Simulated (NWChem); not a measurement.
```json
[
 {"": "A", "SMILES": "C#C/C=C\\F", "formula": "C4H3F", "geometry optimised at": "PBE-D3(BJ)/def2-SVP"},
 {"": "B", "SMILES": "[ZrH3][Br]", "formula": "ZrH3Br", "geometry optimised at": "PBE0/def2-SVP"},
 {"": "C", "SMILES": "[Si@H](CN)(F)N", "formula": "CH7FN2Si", "geometry optimised at": "B3LYP/6-31G* (spherical d)"},
 {"": "D", "SMILES": "C[Si]S", "formula": "CH4SSi, singlet", "geometry optimised at": "B3LYP/6-31G* (spherical d)"}
]
```

Q: Rank by dipole moment, lowest first, as NWChem gives it at MPW1K/def2-SVP; def2 core potentials past Kr. Flexible species stand in one conformer each, which need not be the lowest.

A: D (0.47 D), B (0.84 D), A (1.42 D), C (2.07 D)
